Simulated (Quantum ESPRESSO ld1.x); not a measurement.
The numbers below are computed, except where a source is named.
Task: Species: Bk3+. Configuration: [Rn] 5f8. Level of theory: Dirac Kohn-Sham, OLYP, spin-unpolarised, spherical densities, point nucleus; open shells are shared between the two j in proportion to 2j + 1 (ld1.x of Quantum ESPRESSO 7.5). Some entries of the table are withheld. Estimate them.

orbital     occ.  eigenvalue (hartree)  <r> (bohr)  <1/r> (bohr^-1)
1s1/2          2              -4851.92     0.01257            136.1
2s1/2          2              -925.991     0.05193            34.81
2p1/2          2              -894.015     0.04176            34.64
2p3/2          4              -710.228     0.05270            24.24
3s1/2          2              -238.506      0.1356            12.56
3p1/2          2              -224.060      0.1270            12.44
3p3/2          4              -181.104      0.1466            9.678
3d3/2          4              -158.908      0.1260            9.584
3d5/2          6              -150.471      0.1317            9.061
4s1/2          2              -63.4033      0.2932            5.388
4p1/2          2              -56.8118      0.2908            5.268
4p3/2          4              -45.3028      0.3287            4.320
4d3/2          4              -35.0199      0.3232            4.147
4d5/2          6              -32.9449      0.3342            3.963
4f5/2          6              -19.3868      0.3186            3.717
4f7/2          8              -18.8215      0.3239            3.647
5s1/2          2              -15.2084      0.6008            2.430
5p1/2          2              -12.5496      0.6211            2.314
5p3/2          4              -9.64602      0.7012            1.955
5d3/2          4              -5.78645      0.7719            1.737
5d5/2          6              -5.35328      0.7995            1.664
6s1/2          2              -3.02278       1.312            1.024
6p1/2          2              -2.22725         (1)           0.9139
6p3/2          4              -1.74312         (2)           0.7660
5f5/2    3.42857                   (3)       1.141            1.161
5f7/2    4.57143                   (4)       1.173            1.130

Result: 
(1) 6p1/2 <r> (bohr): 1.452
(2) 6p3/2 <r> (bohr): 1.685
(3) 5f5/2 eigenvalue (hartree): -1.20114
(4) 5f7/2 eigenvalue (hartree): -1.14251

The calculation behind this took 2.1 s on one thread (processor not recorded).
